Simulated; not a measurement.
Computed with an electronic-structure code on PBE0-D4/def2-TZVP structures; ΔE is electronic, products minus reactants. CBS: MP2 limit from def2 TZ/QZ plus the TZ coupled-cluster correction, frozen cores. This one scheme is used for every species. Functionals use def2-TZVPP. B3LYP here is the variant with VWN-RPA as its local correlation; programs differ in this. One conformer a species, not always the lowest.

Reaction (ligand exchange at the Al–C bond): `CN[CH2][AlH][NH2]` + `C=N` → `C=[N][AlH][NH2]` + dimethylamine

`CN[CH2][AlH][NH2]`:

Cartesian coordinates in Å:
```
C -1.496 0.188 -0.874
N -0.355 1.051 -0.674
C 0.114 1.052 0.707
Al 1.030 -0.635 1.161
N 1.599 -1.631 -0.183
H -2.343 0.403 -0.200
H -1.851 0.269 -1.904
H -1.203 -0.855 -0.709
H -0.598 1.991 -0.962
H 0.873 1.839 0.818
H -0.679 1.306 1.436
H 1.321 -1.120 2.645
H 1.479 -1.361 -1.147
H 2.106 -2.498 -0.114
```

`C=N`:

Cartesian coordinates in Å:
```
C 0.306 0.003 0.242
N -0.214 0.049 -0.905
H -0.253 -0.099 1.180
H 1.392 0.069 0.332
H -1.231 -0.022 -0.849
```

`C=[N][AlH][NH2]`:

```xyz
9

C    -2.135   -0.322   -0.119
N    -0.898   -0.324   -0.220
Al    0.845   -0.354   -0.394
N     1.827    0.767    0.552
H    -2.784    0.305   -0.754
H    -2.675   -0.947    0.612
H     1.510   -1.379   -1.389
H     1.479    1.448    1.207
H     2.832    0.807    0.505
```

`CNC`:

```xyz
10

C    -0.790    0.453    0.794
N    -0.500   -0.184   -0.469
C     0.916   -0.265   -0.743
H    -1.866    0.438    0.981
H    -0.476    1.500    0.755
H    -0.282   -0.011    1.658
H    -0.907   -1.110   -0.488
H     1.321    0.744   -0.865
H     1.085   -0.803   -1.677
H     1.499   -0.760    0.053
```

Q: Is it downhill or uphill in electronic energy at CCSD(T)/CBS, and by how much? (Best estimate.)

A: Computed: Downhill: ΔE = -19.6 kcal/mol.

Q: What do these levels give: PBE-D4, r2SCAN-D4, B3LYP-D4, ωB97X-V, ωB97M-V, B2PLYP, PBE0, HF/def2-TZVPP, SCS-MP2/def2-TZVPP, CCSD(T)/def2-TZVPP, HF/CBS(def2), MP2/CBS(def2)? (Estimate.)

A: the program gave: PBE-D4 -18.5, r2SCAN-D4 -20.9, B3LYP-D4 -21.0, ωB97X-V -19.8, ωB97M-V -19.4, B2PLYP -21.8, PBE0 -20.1, HF/def2-TZVPP -24.9, SCS-MP2/def2-TZVPP -21.1, CCSD(T)/def2-TZVPP -19.5, HF/CBS(def2) -25.1, MP2/CBS(def2) -20.7 kcal/mol.

Largest T1 diagnostic among the species: 0.013.

The D4 term adds +1.5 kcal/mol with B3LYP and +0.8 kcal/mol with PBE0; it sums over pairs of atoms, weighted by their polarisabilities, and B3LYP, whose exchange is more repulsive, gets the larger term. In def2-TZVPP, CCSD(T) changes the Hartree–Fock value by +5.4 kcal/mol (the triples alone add +0.7 kcal/mol) and MP2 changes it by +4.3 kcal/mol.

Wall times of runs on species here (5 to 14 atoms): PBE-D4/def2-TZVPP single point (4 runs), 1.2 to 4.1 s each on 2 to 4 threads; B3LYP-D4/def2-TZVPP single point (4 runs), 0.95 to 9 s each on 2 to 4 threads; B97M-V/def2-TZVPP single point (3 runs), 3.2 to 10 s each on 2 threads; wB97X-V/def2-TZVPP single point (4 runs), 3 to 13 s each on 2 to 4 threads; PBE0-D4/def2-TZVP relaxation (4 runs), 8.5 to 52 s each on 2 to 4 threads; PBE0-D4/def2-TZVP vibrational analysis (3 runs), 11 s to 2 min each on 2 threads. The processor was Arm Neoverse V1 (where recorded). Some hosts were shared, and the program was a development build.
